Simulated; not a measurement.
Calculated with an electronic-structure code (gas phase, PBE0-D4/def2-TZVP geometries, no zero-point term in ΔE). CBS: MP2 limit from def2 TZ/QZ plus the TZ coupled-cluster correction, frozen cores. This one scheme is used for every species. DFT in def2-TZVPP. B3LYP here is the variant with VWN-RPA as its local correlation; programs differ in this. For Ga outer-core shells are correlated without core-valence functions, which leaves a few kJ/mol of doubt a bond. Scalar relativity is left out up to krypton. One conformer a species, not always the lowest.

`C[SiH2][CH2][GaH][SiH3]` + NH₃ → `N[CH2][GaH][SiH3]` + `C[SiH3]`  (substitution at a C–Si bond)

Is it downhill or uphill in electronic energy at CCSD(T)/CBS, and by how much? (An estimate is asked.)

The calculation gave: Uphill: ΔE = +111.9 kJ/mol.

What do these levels give: PBE-D4, r2SCAN-D4, B2PLYP, PBE, r2SCAN, PBE0, B3LYP, HF/def2-TZVPP, SCS-MP2/def2-QZVPP, HF/CBS(def2), MP2/CBS(def2), CCSD/CBS(def2)? (Estimate.)

The calculation gave: PBE-D4 105.1, r2SCAN-D4 110.2, B2PLYP 101.8, PBE 98.0, r2SCAN 107.8, PBE0 101.3, B3LYP 93.1, HF/def2-TZVPP 92.1, SCS-MP2/def2-QZVPP 109.4, HF/CBS(def2) 92.1, MP2/CBS(def2) 118.7, CCSD/CBS(def2) 109.3 kJ/mol.

Largest T1 diagnostic among the species: 0.012.

From PBE to PBE0 (25 % exact exchange), in def2-TZVPP and without D4, ΔE moves by +3.3 kJ/mol. The D4 term adds +11.2 kJ/mol with B3LYP and +6.8 kJ/mol with PBE0; it sums over pairs of atoms, weighted by their polarisabilities, and B3LYP, whose exchange is more repulsive, gets the larger term.

Wall-clock times of runs on species here (4 to 16 atoms): PBE-D4/def2-TZVPP single point (4 runs), 0.75 to 8.5 s each on 2 to 4 threads, plus one NVIDIA H100 GPU for one of the runs; PBE0-D4/def2-TZVP relaxation (4 runs), 2.4 to 82 s each on 2 to 4 threads, plus one NVIDIA H100 GPU for one of the runs. They ran on AMD EPYC 7R13 or Arm Neoverse V2. The hosts and some GPUs were shared, so the times are rough. The program was a development build.
